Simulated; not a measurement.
**Energy profile**

The step: C₂H₃N (CC#N) + SiH₄ → C₂H₇NSi (CC=N[SiH3]); bonds formed: Si1–N6, H2–C7; bonds broken: Si1–H2 (atoms numbered as in the saddle structure below).

Si1  (-0.445, 0.853, -1.384)
H2  (-0.469, -0.543, -0.521)
H3  (0.676, 0.782, -2.348)
H4  (-1.601, 0.244, -2.164)
H5  (-1.066, 2.141, -0.974)
N6  (0.894, 1.139, 0.146)
C7  (0.450, 0.070, 0.466)
C8  (0.399, -0.979, 1.500)
H9  (0.706, -1.940, 1.084)
H10  (-0.617, -1.077, 1.887)
H11  (1.074, -0.690, 2.307)
(Å)

Electronic energies by CCSD(T) at an estimated basis limit (MP2 extrapolated from triple and quadruple zeta, plus CCSD(T) − MP2 in triple zeta), on PBE0-D4/def2-TZVP structures; C2H7NSi, singlet; no counterpoise correction. Basis: def2-TZVPP and def2-QZVPP; cores frozen in the correlated methods. Extrapolation: Hartree–Fock as exp(−7.88 √X), correlation as X^−2.97.

Problem. Give the profile in eV, counted from the separated reactants. (Judge from chemistry; the value comes from the calculation.)

Solution. Computed:
| point | eV |
| --- | --- |
| separated: SiH4 (Si1, H2, H3, H4, H5; singlet) + C2H3N (linked as [CH3][C][N]; N6, C7, C8, H9, H10, H11; singlet) | 0.000 |
| start structure | -0.074 |
| saddle | 2.258 |
| end structure | -0.807 |

T1 diagnostic: at most 0.016.

For scale, one of the runs: CCSD(T)/def2-TZVPP, 233 basis functions, launched by `dft run in.yaml --threads 4 --pin off --events-out ev --progress --plain --max-ram 9574MiB`. The run took 81 s on 4 CPU threads of an Arm Neoverse V2 (shared host), with 4.1 GiB of host memory at its peak.
